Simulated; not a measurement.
Input:

Input:
```yaml
crystal:
  periodic: [false, false, false]
  atoms:
    - {symbol: C, position_ang: [1.56741911, 0.19226190, -0.24238186]}
    - {symbol: C, position_ang: [0.25541148, 0.08046390, 0.08999925]}
    - {symbol: C, position_ang: [-0.91196046, 0.43794183, 0.72246319]}
    - {symbol: C, position_ang: [-0.97167878, -0.65593163, -0.33290280]}
    - {symbol: H, position_ang: [2.04624097, -0.53299267, -0.89217095]}
    - {symbol: H, position_ang: [2.19702805, 0.97552997, 0.17314871]}
    - {symbol: H, position_ang: [-1.42213992, 1.39605464, 0.69285021]}
    - {symbol: H, position_ang: [-1.16542224, -1.69042698, -0.02450359]}
    - {symbol: H, position_ang: [-1.29085491, -0.47658087, -1.37239106]}
basis:
  gaussian:
    orbitals: def2-TZVPD
hamiltonian:
  xc: {name: BLYP}
total_charge: -1
output: {forces: true}
```

Question: Which total energy does the run end on?

Answer: -155.30986 Eh (BLYP/def2-TZVPD). The basis has 193 functions.
